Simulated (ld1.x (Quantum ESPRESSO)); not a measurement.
**Logarithmic derivatives: K, TM**

```json
{
 "Element": "potassium (K)",
 "Generator": "ld1.x (Quantum ESPRESSO) 7.5",
 "Type": "norm-conserving Troullier–Martins (Kleinman–Bylander form)",
 "Functional": "PBE",
 "Relativity": "scalar-relativistic",
 "Frozen core": "[Ne]",
 "Valence charge": "9",
 "Reference configuration": "3s2 3p6 3d0 4s0.5 4p0 (charge +0.5)",
 "Partial waves": "3s (bound): rc 1.30 bohr; 3p (bound): rc 1.60 bohr; 3d (bound, empty): rc 4.20 bohr",
 "Local potential": "all-electron potential smoothed inside 1.05 bohr (lloc = -1)",
 "Core correction": "a·sin(br)/r model core inside 0.65 bohr"
}
```

Occupied shells without a wave of their own: 4s. They enter only through the test configuration that unscreens the potential, and ld1.x also counts them in the model core charge.

The phase is arctan(r·u′/u) with u = r·R(r), unwrapped; energies in Ry, scanned from -5 to 5 Ry. A pole is an energy at which the radial function vanishes at the test radius. The pseudo phase is shifted by a multiple of π to meet the all-electron one at the reference energy, and phase errors are pseudo minus all-electron; the curves can meet again beyond the range given. Levels narrower than the energy grid can be missing from the lists of poles. n/a: not evaluated, since a narrow level or a reset projector energy made the automatic matching unsafe.

Question: For each channel, where are the poles, and over which energies does the pseudopotential scatter like the atom?

Answer:

```
channel  radius (bohr)  reference energy (Ry)  poles, all-electron     poles, pseudo  unbroken range about the reference energy with phases within 0.05 rad  phase error 1 Ry above the reference energy (rad)
      s           4.54                  -2.80           0.20, 2.79        0.18, 2.59                                                              below 0.9                                             -0.000
      p           4.54                  -1.59           0.62, 3.29        0.62, 3.23                                                                    n/a                                                n/a
      d           4.54                  -0.11     0.07, 1.47, 4.05  0.08, 1.68, 2.51                                                              below 0.3                                             +0.323
```

ld1.x takes every shell without a wave as core, so the model core holds the 4s electrons as well and exchange and correlation see them twice. This cancels in the reference configuration, but the file is broken for other ones, and its errors say nothing about a proper core correction.

Phases in the s channel:

| E (Ry) | all-electron | pseudo |
| --- | --- | --- |
| -5.00 | 1.468 | 1.468 |
| -4.48 | 1.461 | 1.461 |
| -3.96 | 1.453 | 1.453 |
| -3.44 | 1.443 | 1.443 |
| -2.92 | 1.429 | 1.429 |
| -2.40 | 1.413 | 1.413 |
| -1.88 | 1.385 | 1.385 |
| -1.36 | 1.336 | 1.336 |
| -0.84 | 1.201 | 1.200 |
| -0.32 | -0.492 | -0.538 |
| 0.20 | -1.572 | -1.582 |
| 0.72 | -1.773 | -1.794 |
| 1.24 | -2.565 | -2.939 |
| 1.76 | -4.447 | -4.503 |
| 2.28 | -4.638 | -4.663 |
| 2.80 | -4.713 | -4.741 |
| 3.32 | -4.774 | -4.830 |
| 3.84 | -4.861 | -5.261 |
| 4.36 | -5.215 | -7.658 |
| 4.88 | -7.479 | -7.816 |

Timing: the calculation behind this took 1.8 s of wall time on one thread (processor not recorded).
